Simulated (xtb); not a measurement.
xtb input (GFN1-xTB):

```bash
xtb mol.xyz --gfn 1 --opt tight --chrg 0 --uhf 0
```
mol.xyz:
```
2

Ag    -0.00000000    -0.00000000    -1.29830898
Ag     0.00000000     0.00000000     1.29830898
```

End of the output:

```
         :::::::::::::::::::::::::::::::::::::::::::::::::::::
         ::                     SUMMARY                     ::
         :::::::::::::::::::::::::::::::::::::::::::::::::::::
         :: total energy              -7.619234082876 Eh    ::
         :: gradient norm              0.000144514787 Eh/a0 ::
         :: HOMO-LUMO gap              1.389407603981 eV    ::
         ::.................................................::
         :: SCC energy                -7.623031028856 Eh    ::
         :: -> electrostatic           0.007746091288 Eh    ::
         :: repulsion energy           0.004236909148 Eh    ::
         :: dispersion energy         -0.000439963168 Eh    ::
         :: halogen bond corr.         0.000000000000 Eh    ::
         :: add. restraining           0.000000000000 Eh    ::
         :: total charge              -0.000000000000 e     ::
         :::::::::::::::::::::::::::::::::::::::::::::::::::::

           -------------------------------------------------
          |                Property Printout                |
           -------------------------------------------------

    * Orbital Energies and Occupations

         #    Occupation            Energy/Eh            Energy/eV
      -------------------------------------------------------------
         1        2.0000           -0.4272084             -11.6249
         2        2.0000           -0.4121895             -11.2162
         3        2.0000           -0.4121895             -11.2162
         4        2.0000           -0.3989685             -10.8565
         5        2.0000           -0.3989685             -10.8565
         6        2.0000           -0.3951699             -10.7531
         7        2.0000           -0.3951699             -10.7531
         8        2.0000           -0.3833845             -10.4324
         9        2.0000           -0.3833845             -10.4324
        10        2.0000           -0.3689420             -10.0394
        11        2.0000           -0.3015309              -8.2051 (HOMO)
        12                         -0.2504712              -6.8157 (LUMO)
        13                         -0.2057882              -5.5998
        14                         -0.2057882              -5.5998
        15                         -0.1654990              -4.5035
        16                         -0.0625142              -1.7011
        17                         -0.0625142              -1.7011
        18                          0.9474484              25.7814
      -------------------------------------------------------------
                  HL-Gap            0.0510598 Eh            1.3894 eV
             Fermi-level           -0.2760011 Eh           -7.5104 eV

  Mulliken/CM5 charges         n(s)   n(p)   n(d)
     1Ag   -0.00000 -0.00000   0.815  0.257  9.928
     2Ag   -0.00000 -0.00000   0.815  0.257  9.928

Wiberg/Mayer (AO) data.
largest (>0.10) Wiberg bond orders for each atom

 ---------------------------------------------------------------------------
     #   Z sym  total        # sym  WBO       # sym  WBO       # sym  WBO
 ---------------------------------------------------------------------------
     1  47 Ag   1.176 --     2 Ag   1.176
     2  47 Ag   1.176 --     1 Ag   1.176
 ---------------------------------------------------------------------------

Topologies differ in total number of bonds
Writing topology from bond orders to xtbtopo.mol

 dipole moment from electron density (au)
     X       Y       Z
   0.0000  -0.0000  -0.0000  total (Debye):    0.000

           -------------------------------------------------
          |                Geometry Summary                 |
           -------------------------------------------------

      molecular mass/u    :      215.7362993
   center of mass at/Å    :        0.0000000       0.0000000       0.0000000
  moments of inertia/u·Å² :        0.0000000E+00   0.3594900E+03   0.3594900E+03
rotational constants/cm⁻¹ :             Infinity   0.4689318E-01   0.4689318E-01
Note: The following floating-point exceptions are signalling: IEEE_DIVIDE_BY_ZERO IEEE_DENORMAL
normal termination of xtb

 * 1 selected distances

     #   Z          #   Z                                           value/Å
     0   0          0   0                                         0.0000000 (max)

 * 0 distinct bonds (by element types)

   Z      Z             #   av. dist./Å        max./Å        min./Å

optimized geometry written to: xtbopt.xyz

           -------------------------------------------------
          | TOTAL ENERGY               -7.619234082876 Eh   |
          | GRADIENT NORM               0.000144514787 Eh/α |
          | HOMO-LUMO GAP               1.389407603981 eV   |
           -------------------------------------------------

------------------------------------------------------------------------
------------------------------------------------------------------------
 total:
 SCF:
 ANC optimizer:
```
